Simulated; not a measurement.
All-electron atom: Sg2+ in [Rn] 5f14 6d3 7p1 (not the ground configuration).

Calculated with a radial shooting solver on a logarithmic mesh with Libxc functionals: Dirac Kohn-Sham, PBE, spin-unpolarised, spherical densities, point nucleus; open shells fill j = l - 1/2 first.

Energy parts (Ry):
part                        energy
total                  -81654.3403
kinetic                111703.4018
electron-nucleus      -221585.4210
Hartree                 29487.2725
exchange-correlation    -1259.5936

Orbitals (lengths in bohr, moments of r in powers of bohr; r(90%) holds 90 % of the orbital's charge):
orbital  occ.  eigenvalue (Ry)  r(90%)   <1/r>
1s1/2       2        -12197.76  0.0204   165.8
2s1/2       2        -2414.725  0.0715   43.44
2p1/2       2        -2335.759  0.0610   43.14
2p3/2       4        -1748.030  0.0775   26.91
3s1/2       2        -636.9770   0.174   15.37
3p1/2       2        -601.7199   0.167   15.21
3p3/2       4        -461.3465   0.197   10.88
3d3/2       4        -410.0332   0.175   10.78
3d5/2       6        -384.5506   0.183   10.07
4s1/2       2        -176.6461   0.361   6.554
4p1/2       2        -160.2579   0.361   6.416
4p3/2       4        -121.1681   0.418   4.943
4d3/2       4        -96.64326   0.417   4.773
4d5/2       6        -90.00923   0.432   4.521
4f5/2       6        -57.72244   0.418   4.297
4f7/2       8        -55.81899   0.426   4.203
5s1/2       2        -43.84096   0.712   2.998
5p1/2       2        -36.88344   0.735   2.875
5p3/2       4        -26.23172   0.854   2.304
5d3/2       4        -16.38501   0.936   2.091
5d5/2       6        -14.84412   0.976   1.986
5f5/2       6         -3.64851    1.32   1.541
5f7/2       8         -3.37667    1.36   1.498
6s1/2       2         -8.00669    1.53   1.274
6p1/2       2         -5.77264    1.69   1.149
6p3/2       4         -3.91287    2.06  0.9051
6d3/2       3         -1.58589    3.00  0.6405
6d5/2       0         -1.45803    3.19  0.5998
7p1/2       1         -1.17163    4.52  0.4009
7p3/2       0         -0.94786    5.33  0.3342

The highest occupied level is 7p1/2 at -15.941 eV. The configuration is held as typed, so some empty levels lie below it. The density falls to 0.001 e/bohr^3 at r = 4.27 bohr.

Time and hardware: the run behind this took 0.23 s of wall time on one thread (processor not recorded).
